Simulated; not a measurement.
`O[SiH2][TeH]` + `C#C[SiH2]S` → `C#C[TeH]` + `O[SiH2][SiH2]S`  (redistribution)

Computed with an electronic-structure code on PBE0-D4/def2-TZVP structures; ΔE is electronic, products minus reactants. CBS: MP2 limit from def2 TZ/QZ plus the TZ coupled-cluster correction, frozen cores. Functionals use def2-TZVPP. B3LYP here is the variant with VWN-RPA as its local correlation; programs differ in this. HSE06 is defined as in plane-wave codes. Elements past krypton have def2 core potentials. For Te outer-core shells are correlated without core-valence functions, which leaves a few kJ/mol of doubt a bond. Each species was taken in one conformer, which may not be the lowest.

```csv
level,ΔE (kJ/mol),difference from CCSD(T)/CBS
LDA (SPW92),115.7,-14.3
PBE-D4,114.9,-15.1
revPBE-D4,114.1,-15.9
BLYP-D4,119.0,-11.0
r2SCAN-D4,128.4,-1.6
B97M-V,119.0,-11.0
PBE0-D4,122.5,-7.5
B3LYP-D4,125.0,-5.0
r2SCANh-D4,130.2,0.2
r2SCAN0-D4,132.7,2.7
HSE06-D4,122.7,-7.3
BHLYP-D4,133.2,3.2
CAM-B3LYP-D4,127.0,-3.0
ωB97M-V,131.3,1.3
B2PLYP,130.6,0.6
PBE-QIDH,131.1,1.1
PBE,116.4,-13.6
BLYP,122.1,-7.9
r2SCAN,128.8,-1.2
PBE0,123.9,-6.1
r2SCANh,130.7,0.7
r2SCAN0,133.3,3.3
HSE06,124.0,-6.0
BHLYP,135.1,5.1
CAM-B3LYP,128.5,-1.5
LC-ωPBE,123.0,-7.0
HF/def2-SVP,146.8,16.8
MP2/def2-SVP,136.3,6.3
CCSD/def2-SVP,130.4,0.4
CCSD(T)/def2-SVP,128.0,-2.0
HF/def2-TZVPP,144.2,14.2
MP2/def2-TZVPP,135.2,5.2
SCS-MP2/def2-TZVPP,132.0,2.0
CCSD/def2-TZVPP,127.5,-2.5
CCSD(T)/def2-TZVPP,125.1,-4.9
MP2/def2-QZVPP,138.0,8.0
SCS-MP2/def2-QZVPP,134.9,4.9
HF/CBS(def2),144.2,14.2
MP2/CBS(def2),140.1,10.1
CCSD/CBS(def2),132.5,2.5
CCSD(T)/CBS,130.0,0
```

Largest T1 diagnostic among the species: 0.012.

From PBE to PBE0 (25 % exact exchange), in def2-TZVPP and without D4, ΔE moves by +7.4 kJ/mol. In def2-TZVPP, CCSD(T) changes the Hartree–Fock value by −19.1 kJ/mol (the triples alone add −2.4 kJ/mol) and MP2 changes it by −9.0 kJ/mol.

CCSD(T)/CBS has its own doubt, a few kJ/mol and more with outer-core shells, so smaller differences from it don't rank the levels.

Wall times of runs on species here (5 to 10 atoms): revPBE-D4/def2-TZVPP single point (4 runs), 1.4 to 2.8 s each; CCSD(T)/def2-SVP single point (4 runs), 1.9 to 3.4 s each; CAM-B3LYP-D4/def2-TZVPP single point (4 runs), 2.1 to 4.9 s each; r2SCAN0-D4/def2-TZVPP single point (4 runs), 3.4 to 7.5 s each; MP2/def2-QZVPP single point (4 runs), 8 to 25 s each; PBE0-D4/def2-TZVP vibrational analysis (4 runs), 47 s to 2.7 min each. They ran on 2 threads of Arm Neoverse V1 or Arm Neoverse V2. The hosts were shared, so the times are rough. The program was a development build.
